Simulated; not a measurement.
CH4F2OSi2 can be A, `FC1(F)O[SiH2][SiH2]1`, or B, `O[SiH]1[SiH2]C1(F)F`.

Computed with an electronic-structure code on PBE0-D4/def2-TZVP structures; ΔE is electronic, products minus reactants. CCSD(T)/CBS is the MP2 limit (def2-TZVPP, def2-QZVPP) plus CCSD(T) − MP2 in def2-TZVPP, frozen cores. DFT in def2-TZVPP. B3LYP here is the variant with VWN-RPA as its local correlation; programs differ in this. Each species was taken in one conformer, which may not be the lowest. Close contacts that the SMILES don't draw, and that count in the energies: H···Si 1.63 Å in `O[SiH]1[SiH2]C1(F)F`.

(1) Which isomer does CCSD(T)/CBS put lower? Give the gap. (Estimate.)

(2) Give E(B) − E(A) in kJ/mol with MP2/def2-TZVPP, B2PLYP, PBE0-D4, B3LYP, r2SCAN-D4, HF/def2-TZVPP, B3LYP-D4. (An estimate is asked.)

Largest T1 diagnostic: 0.015.

Answers

(1) Computed: A, by 113.6 kJ/mol.

(2) Computed: MP2/def2-TZVPP 121.6, B2PLYP 116.5, PBE0-D4 113.6, B3LYP 111.4, r2SCAN-D4 115.4, HF/def2-TZVPP 154.6, B3LYP-D4 108.7. None reverses the order clearly.

In def2-TZVPP, CCSD(T) changes the Hartree–Fock value by −36.0 kJ/mol (the triples alone add −3.6 kJ/mol) and MP2 changes it by −33.1 kJ/mol. From PBE to PBE0 (25 % exact exchange), in def2-TZVPP and without D4, E(B) − E(A) moves by +13.7 kJ/mol.

Wall-clock times of runs on species here (10 atoms): PBE0-D4/def2-TZVPP single point (2 runs), 2 to 3.8 s each; CCSD(T)/def2-TZVPP single point (2 runs), 1.7 to 5 min each. They ran on 4 threads of AMD EPYC 9R45 or Arm Neoverse V1. The hosts were shared, so the times are rough. The program was a development build.
